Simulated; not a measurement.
A set of 12 reactions (redistribution), with CCSD(T)/CBS values in kJ/mol:

| reaction | ΔE |
| --- | --- |
| `[CH3][Ta]([CH3])(=[O])[F]` + `[NH2][Mo]([NH2])(=[O])=[O]` → `[CH3][Ta]([NH2])(=[O])[F]` + `[CH3][Mo]([NH2])(=[O])=[O]` | -53.7 |
| `BO[SiH2]S` + `[GeH3][C]1=N[SiH2]1` → `BO[SiH2][GeH3]` + `SC1=N[SiH2]1` | 62.6 |
| `CB[Si]1(N)C=N1` + `NBF` → `CBBN` + `N[Si]1(F)C=N1` | 16.6 |
| `C[Se][AlH][BH]S` + `C[O][Ge]([O]C)([O]C)[O]C` → `C[O][Ge]([O]C)([O]C)[Se]C` + `C[O][AlH][BH]S` | -36.0 |
| `C[B](F)[SbH][Cl]` + `[SiH3]I` → `CB(F)I` + `[SiH3][SbH][Cl]` | -12.4 |
| `F[SiH](F)C[O][AlH2]` + `B/C=C/CC` → `CC/C=[CH]/[AlH2]` + `BOC[SiH](F)F` | 11.9 |
| `C[O][Ti]([SH])([Cl])[Cl]` + `O[Si@H](Cl)[Si@@H](O)F` → `[F][Ti]([SH])([Cl])[Cl]` + `CO[Si@@H](O)[Si@@H](O)Cl` | 45.1 |
| `CO[Si](O)(O)O` + `N[Si](N)(O)O[SiH3]` → `CO[Si](O)(O)O[SiH3]` + `N[Si](N)(O)O` | -5.3 |
| `C[O][AlH][Br]` + `O[Si]Br` → `[Br][AlH][Br]` + `CO[Si]O` | -30.8 |
| `[OH][Hf]([OH])([OH])[F]` + `[SH][AlH][Br]` → `[OH][Hf]([OH])([OH])[SH]` + `[F][AlH][Br]` | 12.3 |
| `CO[Si](O)(O)O` + `BBN` → `CO[Si](N)(O)O` + `BBO` | 42.5 |
| `CB[SiH2]Cl` + `C[SiH2]C#N` → `N#C[SiH2]Cl` + `CB[SiH2]C` | 18.1 |

Isolated molecules relaxed with PBE0-D4/def2-TZVP; ΔE leaves out vibrations. CCSD(T)/CBS is the MP2 limit (def2-TZVPP, def2-QZVPP) plus CCSD(T) − MP2 in def2-TZVPP, frozen cores. This one scheme is used for every species. Double bonds are as drawn, so ΔE can hold a change between cis and trans. DFT in def2-TZVPP. B3LYP here is the variant with VWN-RPA as its local correlation; programs differ in this. Elements past krypton have def2 core potentials. For Br, Ge, Hf, I, Mo, Sb, Se, Ta, Ti outer-core shells are correlated without core-valence functions, which leaves a few kJ/mol of doubt a bond. Scalar relativity is left out up to krypton. One conformer a species, not always the lowest.

**Question.** Give the mean, mean absolute and largest difference (level minus CCSD(T)/CBS, kJ/mol) for: PBE-D4, r2SCAN-D4, PBE0-D4, ωB97X-V, ωB97M-V, PBE, B3LYP, HF/def2-TZVPP, SCS-MP2/def2-TZVPP, CCSD(T)/def2-TZVPP, HF/def2-QZVPP, SCS-MP2/def2-QZVPP, MP2/CBS(def2), CCSD/CBS(def2). (An estimate is asked.)

**Answer.** The calculation gave: 
```tsv
level	mean	mean absolute	largest
PBE-D4	0.8	9.0	25.3
r2SCAN-D4	1.1	6.2	13.8
PBE0-D4	0.3	5.5	-14.5
ωB97X-V	-0.6	3.6	-12.4
ωB97M-V	-0.4	3.0	-11.6
PBE	1.1	8.6	23.4
B3LYP	0.5	5.4	-9.2
HF/def2-TZVPP	0.2	6.2	-17.6
SCS-MP2/def2-TZVPP	0.1	1.2	3.3
CCSD(T)/def2-TZVPP	-0.2	1.2	4.6
HF/def2-QZVPP	-0.2	6.4	-19.6
SCS-MP2/def2-QZVPP	0.2	1.7	-4.7
MP2/CBS(def2)	0.6	2.2	7.7
CCSD/CBS(def2)	-0.5	1.7	-6.6
```

The largest T1 diagnostic in the set is 0.026, for `[F][Ti]([SH])([Cl])[Cl]` (customary mark 0.02).

CCSD(T)/CBS is a level of theory with its own doubt, and the functionals carry their triple-zeta basis error, so these figures describe this set and don't rank the functionals.

Wall times of runs on species here (4 to 21 atoms): PBE-D4/def2-TZVPP single point (47 runs), 0.45 to 8.5 s each on 2 to 6 threads, plus one NVIDIA H100 GPU for 7 of the runs; r2SCAN-D4/def2-TZVPP single point (47 runs), 0.8 to 16 s each on 2 to 6 threads, plus one NVIDIA H100 GPU for 7 of the runs; B97M-V/def2-TZVPP single point (33 runs), 1.1 to 22 s each on 2 to 6 threads, plus one NVIDIA H100 GPU for 2 of the runs; MP2/def2-QZVPP single point (45 runs), 2.8 to 44 s each on 2 to 6 threads, plus one NVIDIA H100 GPU for 7 of the runs; CCSD(T)/def2-TZVPP single point (47 runs), 3.1 s to 14 min each on 2 to 6 threads, plus one NVIDIA H100 GPU for 9 of the runs; PBE0-D4/def2-TZVP vibrational analysis (31 runs), 11 s to 3.6 min each on 2 to 4 threads. They ran on various AMD EPYC, Arm Neoverse and Intel Xeon processors (where recorded). Some hosts and some GPUs were shared with other jobs. The program was a development build.
